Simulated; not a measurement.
Program: an electronic-structure code.

input.yaml

```yaml
crystal:
  periodic: [false, false, false]
  atoms:
    - { symbol: B, position_ang: [-0.041786, 1.336333, 2.198429] }
    - { symbol: C, position_ang: [0.148754, 0.919261, 0.689189] }
    - { symbol: "N", position_ang: [0.178788, -0.535094, 0.434762] }
    - { symbol: Si, position_ang: [0.456614, -1.127392, -1.17988] }
    - { symbol: "N", position_ang: [-0.967561, -1.020348, -2.16906] }
    - { symbol: H, position_ang: [0.105199, 0.570465, 3.059744] }
    - { symbol: H, position_ang: [-0.294097, 2.440266, 2.458462] }
    - { symbol: H, position_ang: [-0.652841, 1.368231, 0.097957] }
    - { symbol: H, position_ang: [1.063948, 1.428797, 0.349898] }
    - { symbol: H, position_ang: [0.718221, -1.007232, 1.161867] }
    - { symbol: H, position_ang: [1.474348, -0.377573, -1.83924] }
    - { symbol: H, position_ang: [0.83486, -2.493152, -1.053045] }
    - { symbol: H, position_ang: [-1.794663, -1.464336, -1.763916] }
    - { symbol: H, position_ang: [-1.242786, -0.067325, -2.416168] }
basis:
  gaussian: { orbitals: STO-3G }
hamiltonian:
  xc: hf
md:
  timestep: -0.5
  n_steps: 25
  ensemble: nvt_nose_hoover
  temperature: 500.0
  initial_velocities: maxwell_boltzmann
  seed: 591454
scf:
  lower_state_search: "off"
```

Command:

```bash
$ dft run input.yaml --threads 1 --pin off --max-ram 2048MiB --backend cpu --events-out ev --progress --plain --runs-dir out
```

Task: What does the program answer?

Result: The program refused the input.

```
Error: invalid value for `md.timestep`: must be finite and > 0; got -0.5 fs
```

The run behind this (14 atoms in its input) lasted 0.02 s of wall time on one thread of Arm Neoverse V2. The host was shared, so the time is rough. The program was a development build.
